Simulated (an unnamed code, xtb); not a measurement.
One start, two levels: Ge(Me)3Cl (intended: SMILES [CH3][Ge]([CH3])([CH3])[Cl]), torsions set: C1-Ge2-C3-H9 = 0 deg, C1-Ge2-C4-H12 = -60 deg.

```xyz
14

C     -1.7712    -0.4977     0.5328
Ge     0.0215     0.3272     0.2458
C      0.2515     1.0088    -1.6153
C      1.4967    -0.9028     0.7853
Cl     0.1233     2.0245     1.5342
H     -1.8690    -1.4100    -0.0492
H     -1.9130    -0.7411     1.5815
H     -2.5567     0.1903     0.2328
H     -0.6504     0.8227    -2.1965
H      0.4458     2.0767    -1.6109
H      1.0844     0.5073    -2.1026
H      1.4124    -1.1564     1.8381
H      2.4620    -0.4289     0.6193
H      1.4623    -1.8206     0.2042
```
Charge 0, spin multiplicity 1.

With GFN2-xTB (xtb) the first stationary point (minimum) lies 2.37 kJ/mol below the start; the intended bonds are there; point group C3v.

Problem. What does PBE0/def2-TZVP, restricted in the unnamed code give from the same start?

Solution. The same connectivity: the first stationary point (minimum) lies 11.06 kJ/mol below the start; the intended bonds are there; point group C3v.
Bond lengths (Å): C1–Ge2 1.947, C1–H6 1.092, C1–H7 1.091, C1–H8 1.091, Ge2–C3 1.947, Ge2–C4 1.947, Ge2–Cl5 2.184, C3–H9 1.091, C3–H10 1.091, C3–H11 1.092, C4–H12 1.091, C4–H13 1.091, C4–H14 1.092; angles (°): Ge2–C1–H6 110.2, Ge2–C1–H7 110.1, Ge2–C1–H8 110.2, H6–C1–H7 108.8, H6–C1–H8 108.8, H7–C1–H8 108.7, C1–Ge2–C3 112.7, C1–Ge2–C4 112.7, C1–Ge2–Cl5 106.0, C3–Ge2–C4 112.7, C3–Ge2–Cl5 106.0, C4–Ge2–Cl5 106.0, Ge2–C3–H9 110.1, Ge2–C3–H10 110.2 (the first ones only).  Bonds are judged by distance (1.2 times the sum of covalent radii, 1.32 for bridging hydrogen, 1.5 where pieces are held stiffly; atoms across a flat four-ring of two O, N, S or halogen bridges, and doubly bridged s-block atoms, are not joined).
